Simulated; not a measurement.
`BCB(C)C` + `BN` → `CB(C)BN` + `BC`  (formal exchange of groups at a B–C bond)

Calculated with an electronic-structure code (gas phase, PBE0-D4/def2-TZVP geometries, no zero-point term in ΔE). CCSD(T)/CBS adds triple-zeta CCSD(T) − MP2 to the extrapolated MP2 energy (def2 sets, frozen cores). This one scheme is used for every species. DFT in def2-TZVPP. Each species was taken in one conformer, which may not be the lowest.

Is it downhill or uphill in electronic energy at CCSD(T)/CBS, and by how much? (Estimate.)

The calculation gave: Uphill: ΔE = +52.1 kJ/mol.

What do these levels give: PBE0-D4, PBE, r2SCAN, CCSD/def2-TZVPP, SCS-MP2/def2-QZVPP, CCSD/CBS(def2)? (Estimate.)

Computed: PBE0-D4 48.2, PBE 44.8, r2SCAN 50.6, CCSD/def2-TZVPP 51.2, SCS-MP2/def2-QZVPP 54.6, CCSD/CBS(def2) 50.3 kJ/mol.

Largest T1 diagnostic among the species: 0.012.

The D4 term adds +3.8 kJ/mol with B3LYP and +2.0 kJ/mol with PBE0; it sums over pairs of atoms, weighted by their polarisabilities, and B3LYP, whose exchange is more repulsive, gets the larger term. In def2-TZVPP, CCSD(T) changes the Hartree–Fock value by +6.7 kJ/mol (the triples alone add +1.8 kJ/mol) and MP2 changes it by +12.2 kJ/mol.

B3LYP here is the variant with VWN-RPA as its local correlation; programs differ in this.

Wall-clock times of runs on species here (6 to 15 atoms): PBE0-D4/def2-TZVPP single point (4 runs), 0.65 to 3.4 s each; CCSD(T)/def2-TZVPP single point (4 runs), 2.1 s to 15 min each. They ran on 2 to 4 threads of Arm Neoverse V1 or Arm Neoverse V2 (where recorded). Some hosts were shared, and the program was a development build.
